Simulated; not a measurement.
Consider the substitution at a C–C bond: `CC#CC#CC` + `[SH][GeH3]` → `CC#C[S][GeH3]` + `C#CC`.

Isolated molecules relaxed with PBE0-D4/def2-TZVP; ΔE leaves out vibrations. CCSD(T)/CBS adds triple-zeta CCSD(T) − MP2 to the extrapolated MP2 energy (def2 sets, frozen cores). This one scheme is used for every species. Functionals use def2-TZVPP. B3LYP here is the variant with VWN-RPA as its local correlation; programs differ in this. For Ge outer-core shells are correlated without core-valence functions, which leaves a few kJ/mol of doubt a bond. Scalar relativity is left out up to krypton.

| level | ΔE (kcal/mol) | difference from CCSD(T)/CBS |
| --- | --- | --- |
| PBE-D4 | 13.7 | 3.4 |
| r2SCAN-D4 | 13.9 | 3.6 |
| PBE0-D4 | 12.7 | 2.4 |
| ωB97M-V | 9.9 | -0.4 |
| r2SCAN | 14.1 | 3.8 |
| PBE0 | 13.4 | 3.1 |
| B3LYP | 13.9 | 3.6 |
| HF/def2-TZVPP | 11.0 | 0.7 |
| SCS-MP2/def2-TZVPP | 10.6 | 0.3 |
| CCSD/def2-TZVPP | 10.4 | 0.1 |
| CCSD(T)/def2-TZVPP | 10.5 | 0.2 |
| MP2/def2-QZVPP | 11.1 | 0.8 |
| SCS-MP2/def2-QZVPP | 10.5 | 0.2 |
| HF/CBS(def2) | 11.0 | 0.7 |
| MP2/CBS(def2) | 10.9 | 0.6 |
| CCSD/CBS(def2) | 10.1 | -0.2 |
| CCSD(T)/CBS | 10.3 | 0 |

Largest T1 diagnostic among the species: 0.012.

From PBE to PBE0 (25 % exact exchange), in def2-TZVPP and without D4, ΔE moves by −1.0 kcal/mol. The D4 term adds −1.2 kcal/mol with B3LYP and −0.7 kcal/mol with PBE0; it sums over pairs of atoms, weighted by their polarisabilities, and B3LYP, whose exchange is more repulsive, gets the larger term.

CCSD(T)/CBS has its own doubt, a few kJ/mol and more with outer-core shells, so smaller differences from it don't rank the levels.

Wall times of runs on species here (6 to 12 atoms): PBE-D4/def2-TZVPP single point (4 runs), 0.7 to 3.4 s each; B97M-V/def2-TZVPP single point (3 runs), 2.2 to 7.5 s each; PBE0-D4/def2-TZVP relaxation (4 runs), 4.9 to 27 s each; CCSD(T)/def2-TZVPP single point (4 runs), 7 s to 3.6 min each. They ran on 2 to 4 threads of various Arm Neoverse and Intel Xeon processors (where recorded). Some hosts were shared, so the times are rough. The program was a development build.
